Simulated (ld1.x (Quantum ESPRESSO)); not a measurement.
# Logarithmic derivatives: curium (Cm), PAW

Cm, PAW, made with ld1.x (Quantum ESPRESSO) 7.5 (LDA (PZ), scalar-relativistic). Core [Xe] 4f14 5d10, reference 5f8 6s2 6p6 6d0 7s2 7p0. Waves: 6s (bound): rcut 2.05, rcutus 2.45 bohr; 7s (bound): rcut 2.05, rcutus 2.45 bohr; 6p (bound): rcut 2.90, rcutus 3.30 bohr; 7p (bound, empty): rcut 2.90, rcutus 3.30 bohr; 6d (bound, empty): rcut 2.35, rcutus 2.60 bohr; 6d channel at 2.05 Ry: rcut 2.35, rcutus 2.60 bohr; 5f (bound): rcut 1.25, rcutus 1.30 bohr; 5f channel at 0.3 Ry: rcut 1.25, rcutus 1.30 bohr. Local part: all-electron potential smoothed inside 2.05 bohr (lloc = -2). Core correction: a·sin(br)/r model core inside 0.70 bohr. Augmentation charge: PSQ, inside the norm-conserving radii.

The phase is arctan(r·u′/u) with u = r·R(r), unwrapped; energies in Ry, scanned from -6 to 5 Ry. A pole is an energy at which the radial function vanishes at the test radius. The pseudo phase is shifted by a multiple of π to meet the all-electron one at the reference energy, and phase errors are pseudo minus all-electron; the curves can meet again beyond the range given. Levels narrower than the energy grid can be missing from the lists of poles.

**Question.** For each channel, where are the poles, and over which energies does the pseudopotential scatter like the atom?

**Answer.**

```tsv
channel	radius (bohr)	reference energy (Ry)	poles, all-electron	poles, pseudo	unbroken range about the reference energy with phases within 0.05 rad	phase error 1 Ry above the reference energy (rad)
s	3.60	-0.30	-3.89, 0.89	-3.89, 0.87, 3.83	below 1.9	-0.004
p	3.60	-0.07	-1.68, 2.16	-1.68, 2.06	-1.8 to 3.8	-0.026
d	3.60	-0.09	0.42, 4.15	0.42, 4.15	the whole range	+0.001
f	3.60	-0.24	-0.21, 2.63	-0.21, 2.63	below 4.5	-0.000
```

The ghost test of this file was not conclusive. Its overlap operator is not positive definite in a basis up to 400 Ry (lowest eigenvalue p -0.27, d -2.63), so the file is unfit for use: the generalised eigenproblem breaks down once the basis is large enough, and its test numbers describe a broken file.

Phases in the f channel:

| E (Ry) | all-electron | pseudo |
| --- | --- | --- |
| -6.00 | 1.461 | 1.461 |
| -5.48 | 1.456 | 1.456 |
| -4.96 | 1.451 | 1.451 |
| -4.44 | 1.445 | 1.445 |
| -3.92 | 1.438 | 1.438 |
| -3.40 | 1.429 | 1.429 |
| -2.88 | 1.418 | 1.418 |
| -2.36 | 1.405 | 1.405 |
| -1.84 | 1.387 | 1.387 |
| -1.32 | 1.361 | 1.361 |
| -0.80 | 1.318 | 1.318 |
| -0.28 | 0.808 | 0.808 |
| 0.24 | -1.923 | -1.923 |
| 0.76 | -2.244 | -2.244 |
| 1.28 | -3.721 | -3.721 |
| 1.80 | -4.475 | -4.475 |
| 2.32 | -4.654 | -4.654 |
| 2.84 | -4.746 | -4.746 |
| 3.36 | -4.830 | -4.830 |
| 3.88 | -4.966 | -4.964 |
| 4.40 | -5.523 | -5.497 |
| 4.92 | -7.358 | -7.337 |

Cost: the run behind this took 3.8 s (wall time) on one thread (processor not recorded).
